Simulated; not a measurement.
Question: Coulomb parameter of the 5f shell of neutral americium in the model configuration [Rn] 5f5 7s2 7p2, as a second difference U = [E(n + 0.5) + E(n - 0.5) - 2 E(n)] / (0.5)^2 with all orbitals relaxed. "Bare": the charge of the atom changes with n. "Screened": the 7p shell takes up the change at fixed total charge, which measures U(5f,5f) + U(7p,7p) - 2 U(5f,7p). All-electron calculation, scalar-relativistic Kohn-Sham, PBE, spin-unpolarised, spherical densities, point nucleus. Program: a radial shooting solver on a logarithmic mesh with Libxc functionals. Estimate both.

Answer: U(bare) = 11.647 eV, U(screened by 7p) = 5.952 eV, against the Slater integral F0(5f,5f) = 20.561 eV with frozen orbitals. The step up makes a negative ion, whose loosely bound charge lowers the bare value.

Timing: 5 timed runs behind this needed 0.28 to 0.3 s of wall time each (median 0.29 s), on one thread (processor not recorded).
